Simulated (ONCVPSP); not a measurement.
# What one change does to a pseudopotential (Pu (Z = 94), ONCV)

Pu (Z = 94), optimised norm-conserving Vanderbilt (ONCV), made with ONCVPSP 4.0.1 (LDA (Perdew-Wang 92), scalar-relativistic). Core [Xe] 4f14 5d10, reference 5f6 6s2 6p6 7s2. Waves: 6s+7s: rc 2.35 bohr, ncon 4, nbas 8, qcut 5.2 1/bohr, 2 projectors; 6p: rc 2.55 bohr, ncon 3, nbas 6, qcut 4.6 1/bohr, 2 projectors, debl 2.3 Ha; d scattering state at 0.13 Ha: rc 2.45 bohr, ncon 3, nbas 7, qcut 3.7 1/bohr, 2 projectors, debl 1.2 Ha; 5f: rc 1.60 bohr, ncon 4, nbas 8, qcut 12.3 1/bohr, 2 projectors, debl 1.9 Ha. Local part: polynomial inside 1.15 bohr (lpopt 5, dvloc0 1 Ha). Core correction: Teter function, fcfact 3.5, rcfact 1.65.

In the d channel the program set the typed energies aside and used 0.050, 1.250 Ha.

Change: all radii but the core radius scaled by about 0.88 (s 2.06, p 2.24, d 2.16, f 1.40 bohr); local potential polynomial inside 1.02 bohr (lpopt 5, dvloc0 1 Ha).

Cutoffs: the cutoffs (Ha) at which the residual kinetic energy of the hardest occupied pseudo-wave falls to 1 and 0.1 mHa per electron; they do not see the model core or the augmentation charge, which bear on the density cutoff. Errors are all-electron minus pseudo energies relative to the spin-unpolarised reference configuration.

Q: Predict the effect on cutoff, ghosts and configuration errors.

A: The potential gets harder (50 Ha and 57 Ha → 56 Ha and 63 Ha); both files keep a bound ghost (p, s); the lowest positive-energy flag moves from d at 76.6 eV to d at 29.8 eV; of the 3 tests that both files solve, the error grows in 0 and shrinks in 1 by more than 15 % and 0.3 meV (median size 14.2 → 14.8 meV). A smaller radius makes the pseudo-wave follow the all-electron one further in, where it bends more sharply, so more plane waves are needed.

| quantity | base | changed |
| --- | --- | --- |
| cutoff, loose | 50 Ha | 56 Ha |
| cutoff, tight | 57 Ha | 63 Ha |
| loose cutoff by channel | s 9.5 Ha, p 5.0 Ha, f 50 Ha | s 11 Ha, p 6.7 Ha, f 56 Ha |
| bound ghosts | s, p | s, p |
| GHOST(+) flags under 300 eV | d at 76.6 eV | d at 29.8 eV |
| tests with a reliable result | 3 of 4 | 3 of 4 |
| error for 5f6 6s2 6p6 7s1, meV [ΔE 6.57 eV] | -4.7 | -4.8 |
| error for 5f6 6s2 6p6 7s0, meV [ΔE 18.55 eV] | -14 | -15 |
| error for 5f5 6s2 6p6 6d1 7s2, meV [ΔE 1.80 eV] | +43 | +16 |
| rms error of d²Exc/dni dnj with the model core, mHa | 1.69 | 1.52 |

 A true bound ghost makes a file unfit for plane-wave use even where its test errors are small: the radial tests pick states by their node count and pass the ghost by.

Time and hardware: of two timed runs behind this, the shorter needed 8.8 s of wall time and the longer 11 s, on one thread (processor not recorded).
